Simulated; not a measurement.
Mean bond length (Å) of eight silicon and germanium compounds: PBE-D3(BJ) beside B3LYP-D3(BJ), computed with an electronic-structure code for isolated molecules in the bases named; differences from unrounded values. The eight are the first of their class met in an unordered collection, after screening for sound electronic states; none was chosen by its value. Each level has its own optimised geometry.

```csv
molecule,basis,B3LYP-D3(BJ)
"CH₄F₂OSSi, SMILES F[Si](O)(F)SC",def2-SVP,1.453
"C2H6N2OSi, SMILES C1OC=N[Si@@H]1N",def2-SVP,1.359
"C3H14Si3, SMILES [SiH3]CC([SiH3])C[SiH3]",def2-SVP,1.461
"C₂H₁₂N₂Si₂, SMILES C[Si@H](CN)N[SiH3]",def2-SVP,1.370
"Ge(H)(F)2(OMe) (CH4F2GeO), SMILES C[O][GeH]([F])[F]",def2-SVP,1.433
"ClH6NOSi2, SMILES N[SiH2]O[SiH2]Cl",def2-SVP,1.510
"C3H6N2Si, SMILES C1=NC[SiH2]N=C1",def2-SVP,1.382
"CH7ClN2Si, SMILES NC[Si@@H](N)Cl",def2-SVP,1.360
```

Q: Estimate the PBE-D3(BJ) values and say how PBE-D3(BJ) differs from B3LYP-D3(BJ) over the set. (The exact figures need the calculation; the answer reports its results.)

A: 
| molecule | PBE-D3(BJ) | difference |
|---|---|---|
| CH₄F₂OSSi, SMILES F[Si](O)(F)SC | 1.462 | 0.009 |
| C2H6N2OSi, SMILES C1OC=N[Si@@H]1N | 1.368 | 0.009 |
| C3H14Si3, SMILES [SiH3]CC([SiH3])C[SiH3] | 1.471 | 0.010 |
| C₂H₁₂N₂Si₂, SMILES C[Si@H](CN)N[SiH3] | 1.379 | 0.009 |
| Ge(H)(F)2(OMe) (CH4F2GeO), SMILES C[O][GeH]([F])[F] | 1.444 | 0.011 |
| ClH6NOSi2, SMILES N[SiH2]O[SiH2]Cl | 1.522 | 0.012 |
| C3H6N2Si, SMILES C1=NC[SiH2]N=C1 | 1.391 | 0.009 |
| CH7ClN2Si, SMILES NC[Si@@H](N)Cl | 1.368 | 0.008 |
PBE-D3(BJ) lies below B3LYP-D3(BJ) in 0 and above it in 8 of the eight; the mean signed difference is 0.010 and the largest 0.012 Å.
